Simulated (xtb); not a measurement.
xtb input:

```bash
xtb mol.xyz --gfn 2 --sp --chrg -1 --uhf 1
```
mol.xyz:
```
4

La    -0.04099896     0.07777298     0.19243406
F     -1.71585733    -1.26542807    -0.34519080
F      0.10086369     1.79595987    -1.19540200
F      1.87465371    -1.02309400     0.32184375
```

Task: What final total energy does it print?

Result: -15.86372 Eh (GFN2-xTB).
